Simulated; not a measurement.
`CSB(F)F` + `C=N` → `C=NB(F)F` + CH₃SH at 500 K and 1 bar (ligand exchange at a B–S bond).

Program: an electronic-structure code. Geometries: PBE0-D4/def2-TZVP. ΔE: electronic, gas phase. CBS: MP2 limit from def2 TZ/QZ plus the TZ coupled-cluster correction, frozen cores. This one scheme is used for every species. Each species was taken in one conformer, which may not be the lowest.

| species | CCSD(T)/CBS energy (Eh) | H − E (kJ/mol) | S (J/(mol·K)) |
| --- | --- | --- | --- |
| `CSB(F)F` | -662.16308 | 167.4 | 382.8 |
| `C=N` | -94.52360 | 124.2 | 249.5 |
| `C=NB(F)F` | -318.45710 | 140.6 | 349.2 |
| CH₃SH | -438.22835 | 145.1 | 283.7 |

H − E and S are ideal-gas, rigid-rotor, harmonic terms from PBE0-D4/def2-TZVP, for one conformer and one mirror image of each species. 1 Eh = 2625.50 kJ/mol, R = 8.31446 J/(mol·K).

By hand: ΔE, ΔH, ΔS and ΔG.

ΔE = (-318.45710) + (-438.22835) − (-662.16308) − (-94.52360) = 0.00123 Eh = 3.2 kJ/mol. Δ(H − E) = 140.6 + 145.1 − 167.4 − 124.2 = -5.9, so ΔH = -2.7 kJ/mol. ΔS = 349.2 + 283.7 − 382.8 − 249.5 = 0.6 J/(mol·K). ΔG = -2.7 − 500 × (0.6)/1000 = -3.0 kJ/mol.

By hand: the equilibrium constant, and the temperature at which ΔG would vanish if ΔH and ΔS stayed fixed.

log₁₀ K = −ΔG/(RT ln 10) = 0.3. ΔH and −TΔS have one sign here, so there is no such temperature.

The number of gas molecules stays the same, so ΔS is small and ΔH decides. The sign of ΔG lies within the doubt. A doubt of 5 kJ/mol in ΔE shifts log₁₀ K by 0.5 here. Other conformers and mirror images would add mixing entropy, several J/(mol·K) or more a flexible species. These are equilibria of isolated gas molecules and say nothing of rates. Largest T1 diagnostic: 0.013 (customary marks: 0.02 for closed shells, 0.045 for open ones).

ΔS is within the doubt of such terms, so its sign, and with it that verdict, could turn.

Wall times of runs on species here (5 to 8 atoms): PBE0-D4/def2-TZVP relaxation (4 runs), 2.7 to 28 s each on 2 to 4 threads, plus one NVIDIA H100 GPU for one of the runs; PBE0-D4/def2-TZVP vibrational analysis (4 runs), 7.5 to 74 s each on 2 to 4 threads, plus one NVIDIA H100 GPU for one of the runs. They ran on various AMD EPYC, Arm Neoverse and Intel Xeon processors (where recorded). Some hosts and some GPUs were shared with other jobs. The program was a development build.
